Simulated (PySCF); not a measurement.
C2F4, charge +1, doublet, geometry from GFN2-xTB (a state made from the parent by changing its charge; the spin is typed, not shown lowest).

The PySCF input:
```python
from pyscf import gto, scf, dft

mol = gto.M(
    atom='''
F    -1.352717    0.000828    1.122684
C    -0.708521   -0.026139    0.022923
F    -1.418627   -0.103069   -1.033023
C     0.708521    0.026139   -0.022923
F     1.352717   -0.000828   -1.122684
F     1.418627    0.103069    1.033023
''',
    basis='pcseg-2',
    charge=1,
    spin=1,
    verbose=4,
)

mf = dft.UKS(mol)
mf.xc = 'camb3lyp'
mf = mf.density_fit(auxbasis='def2-universal-jkfit')
mf.kernel()
```

Task: Predict the HOMO energy from PySCF with DF-CAMB3LYP/pcseg-2.

Result: -17.04 eV

Task: Give the number of basis functions at the level DF-CAMB3LYP/pcseg-2.

Result: 180

Task: What total energy does DF-CAMB3LYP/pcseg-2 give?

Result: -950.472534 Ry

Task: What is the computed nuclear repulsion energy (DF-CAMB3LYP/pcseg-2)?

Result: 246.5376 Eh

These values belong to the state on which the SCF converged, which isn't shown to be the lowest.
